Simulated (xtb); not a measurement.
xtb input (GFN2-xTB):

```bash
xtb mol.xyz --gfn 2 --sp --chrg 1 --uhf 0
```
mol.xyz:
```
6

Si    -1.50778772     0.13774757     0.35054881
As     0.78599117    -0.10273817    -0.21715900
H     -2.31214413    -0.74463328    -0.52616254
H     -1.95116584     1.54029198     0.15906993
H     -1.74116208    -0.24603510     1.76427665
H      1.17579141     0.91227013     0.86137954
```

End of the output:

```
         :::::::::::::::::::::::::::::::::::::::::::::::::::::
         ::                     SUMMARY                     ::
         :::::::::::::::::::::::::::::::::::::::::::::::::::::
         :: total energy              -5.641690289231 Eh    ::
         :: gradient norm              0.030453184351 Eh/a0 ::
         :: HOMO-LUMO gap              0.646950859974 eV    ::
         ::.................................................::
         :: SCC energy                -5.672749252037 Eh    ::
         :: -> isotropic ES            0.108652983031 Eh    ::
         :: -> anisotropic ES         -0.005751781306 Eh    ::
         :: -> anisotropic XC          0.003529173601 Eh    ::
         :: -> dispersion             -0.002259237285 Eh    ::
         :: repulsion energy           0.031058962806 Eh    ::
         :: add. restraining           0.000000000000 Eh    ::
         :: total charge               1.000000000001 e     ::
         :::::::::::::::::::::::::::::::::::::::::::::::::::::

           -------------------------------------------------
          |                Property Printout                |
           -------------------------------------------------

    * Orbital Energies and Occupations

         #    Occupation            Energy/Eh            Energy/eV
      -------------------------------------------------------------
         1        2.0000           -0.9468821             -25.7660
         2        2.0000           -0.8566007             -23.3093
         3        2.0000           -0.6710456             -18.2601
         4        2.0000           -0.6284077             -17.0998
         5        2.0000           -0.6203585             -16.8808
         6        2.0000           -0.6054664             -16.4756 (HOMO)
         7        0.0000           -0.5816914             -15.8286 (LUMO)
         8                         -0.4080538             -11.1037
         9                         -0.3947633             -10.7421
        10                         -0.3941670             -10.7258
        11                         -0.3682907             -10.0217
        12                         -0.3050436              -8.3007
Note: The following floating-point exceptions are signalling: IEEE_UNDERFLOW_FLAG IEEE_DENORMAL
normal termination of xtb
        13                         -0.2953586              -8.0371
        14                         -0.2492814              -6.7833
        15                         -0.1975647              -5.3760
        16                         -0.1162840              -3.1642
        17                         -0.1071515              -2.9157
       ...                                ...                  ...
        22                          0.7860044              21.3883
      -------------------------------------------------------------
                  HL-Gap            0.0237750 Eh            0.6470 eV
             Fermi-level           -0.5935789 Eh          -16.1521 eV

     #   Z          covCN         q      C6AA      α(0)
     1  14 Si       3.655     0.473    98.138    18.991
     2  33 As       1.886     0.372   220.829    27.874
     3   1 H        0.913     0.003     3.003     2.711
     4   1 H        0.912     0.031     2.574     2.509
     5   1 H        0.912     0.031     2.574     2.509
     6   1 H        0.968     0.089     1.885     2.146

 Mol. C6AA /au·bohr⁶  :        960.796753
 Mol. C8AA /au·bohr⁸  :      55596.491163
 Mol. α(0) /au        :         56.739658

Wiberg/Mayer (AO) data.
largest (>0.10) Wiberg bond orders for each atom

 ---------------------------------------------------------------------------
     #   Z sym  total        # sym  WBO       # sym  WBO       # sym  WBO
 ---------------------------------------------------------------------------
     1  14 Si   3.433 --     2 As   0.917     3 H    0.874     5 H    0.816
                             4 H    0.816
     2  33 As   2.229 --     6 H    0.981     1 Si   0.917     4 H    0.134
                             5 H    0.134
     3   1 H    1.000 --     1 Si   0.874
     4   1 H    0.999 --     1 Si   0.816     2 As   0.134
     5   1 H    0.999 --     1 Si   0.816     2 As   0.134
     6   1 H    0.992 --     2 As   0.981
 ---------------------------------------------------------------------------

Topologies differ in total number of bonds
Writing topology from bond orders to xtbtopo.mol

molecular dipole:
                 x           y           z       tot (Debye)
 q only:       -0.829       0.275       0.415
   full:       -0.289       0.325       0.399       1.499
molecular quadrupole (traceless):
                xx          xy          yy          xz          yz          zz
 q only:        5.202      -0.575      -2.804      -1.739       0.517      -2.398
  q+dip:        2.962      -0.202      -1.637      -0.916       0.789      -1.325
   full:        1.865      -0.289      -0.820      -0.490      -1.513      -1.046

           -------------------------------------------------
          | TOTAL ENERGY               -5.641690289231 Eh   |
          | GRADIENT NORM               0.030453184351 Eh/α |
          | HOMO-LUMO GAP               0.646950859974 eV   |
           -------------------------------------------------

------------------------------------------------------------------------
------------------------------------------------------------------------
 total:
 SCF:
```

This state (charge 1, singlet) is run at the relaxed geometry of the species with charge 0 and multiplicity 2.
